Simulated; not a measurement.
The nickel ion Ni+, 27 electrons, occupied as [Ar] 3d9.

Method: non-relativistic Kohn-Sham, SCAN, spin-polarised, spherical densities, point nucleus; open shells are filled with parallel spins first; meta-GGA in the generalised Kohn-Sham scheme; computed with a radial shooting solver on a logarithmic mesh with Libxc functionals.

Energy parts (hartree):
total: -1508.12609
kinetic: 1507.01899
electron-nucleus: -3596.39904
Hartree: 644.41857
exchange-correlation: -63.16462

Orbitals (lengths in bohr, moments of r in powers of bohr; <r^-3> diverges for s and p1/2):
orbital  occ.  eigenvalue (hartree)  <r^-3>      <r>  <1/r>     <r^2>
1s up       1             -299.5553       -  0.05485  27.51  0.004033
1s down     1             -299.5552       -  0.05485  27.51  0.004033
2s up       1             -35.85724       -   0.2479  5.966   0.07246
2s down     1             -35.82892       -   0.2477  5.969   0.07238
2p up       3             -31.24526   598.3   0.2166  5.910   0.05752
2p down     3             -31.22455   598.9   0.2165  5.912   0.05744
3s up       1              -4.24672       -   0.7525  1.876    0.6541
3s down     1              -4.19492       -   0.7535  1.873    0.6560
3p up       3              -2.82094   74.07   0.7885  1.743    0.7348
3p down     3              -2.76937   73.61   0.7904  1.739    0.7386
3d up       5              -0.50040   6.575    1.047  1.324     1.494
3d down     4              -0.45470   6.391    1.077  1.303     1.598

The highest occupied level is 3d down at -12.373 eV. For comparison, the ionisation energy in NIST's Atomic Spectra Database is 18.169 eV (measured). In exact Kohn-Sham theory the highest level is minus the ionisation energy, but local and semilocal functionals leave it too shallow, through self-interaction and a potential that decays too fast; potentials with the right tail come closer. The density falls to 0.001 e/bohr^3 at r = 3.34 bohr.

Run time: the run behind this took 0.13 s of wall time on one thread (processor not recorded).
